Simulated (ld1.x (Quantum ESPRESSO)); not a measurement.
# Plane-wave convergence, TM potential for molybdenum

| Quantity | Value |
| --- | --- |
| Element | molybdenum (Mo) |
| Generator | ld1.x (Quantum ESPRESSO) 7.5 |
| Type | norm-conserving Troullier–Martins (Kleinman–Bylander form) |
| Functional | LDA (PZ) |
| Relativity | fully relativistic |
| Frozen core | [Ar] 3d10 |
| Valence charge | 14 |
| Reference configuration | 4s2 4p6 4d5 5s1 5p0 |
| Partial waves | 4s (bound): rc 1.30 bohr; 4p (bound): rc 1.40 bohr; 4d (bound): rc 1.75 bohr |
| Local potential | the d channel |
| Core correction | none |

Open shells are filled in proportion to 2j + 1 (rel_dist='average').

Occupied shells without a wave of their own: 5s. They enter only through the test configuration that unscreens the potential.

The pseudo-atom Hamiltonian at the reference potential is diagonalised in spherical Bessel functions j_l(qr) that vanish at 20 bohr, with q² up to the cutoff. All-electron valence levels (Ry): 4s -4.7327, 5s -0.3182, 4p1/2 -2.9621, 5p1/2 -0.0910, 4p3/2 -2.7763, 5p3/2 -0.0832, 4d3/2 -0.2984, 4d5/2 -0.2834.

Question: How do the lowest levels (Ry) of each channel move with the cutoff, and are there ghosts?

Answer:

```
cutoff (Ry)     s #1     s #2  p1/2 #1  p1/2 #2  p3/2 #1  p3/2 #2  p3/2 #3  d3/2 #1  d3/2 #2  d5/2 #1    f #1  Σ f·Δε (mRy)
          8  -4.2209  -0.2749  -2.2529  -0.0542  -2.1706  -0.0518   0.0608   0.0028   0.0766   0.0028  0.1073        6321.9
         21  -4.5241  -0.2943  -2.9286  -0.0881  -2.7403  -0.0809   0.0520  -0.2208   0.0587  -0.2208  0.1073         948.2
         40  -4.7076  -0.3111  -2.9465  -0.0889  -2.7612  -0.0816   0.0518  -0.2820   0.0575  -0.2820  0.1073         138.4
         70  -4.7225  -0.3127  -2.9594  -0.0894  -2.7732  -0.0821   0.0517  -0.2834   0.0575  -0.2834  0.1073          26.1
        110  -4.7309  -0.3137  -2.9602  -0.0895  -2.7742  -0.0821   0.0517  -0.2835   0.0575  -0.2835  0.1073           2.5
        200  -4.7318  -0.3138  -2.9603  -0.0895  -2.7743  -0.0821   0.0517  -0.2835   0.0575  -0.2835  0.1073           0.1
        400  -4.7319  -0.3138  -2.9603  -0.0895  -2.7743  -0.0821   0.0517  -0.2835   0.0575  -0.2835  0.1073           0.0
```

Result: no extra level below or beside the all-electron valence levels (s, p1/2, p3/2, d3/2, d5/2, f tested); 10 mRy is reached at 90 Ry and 1 mRy at 160 Ry.

Run time: the calculation behind this took 1.5 s of wall time on one thread (processor not recorded).
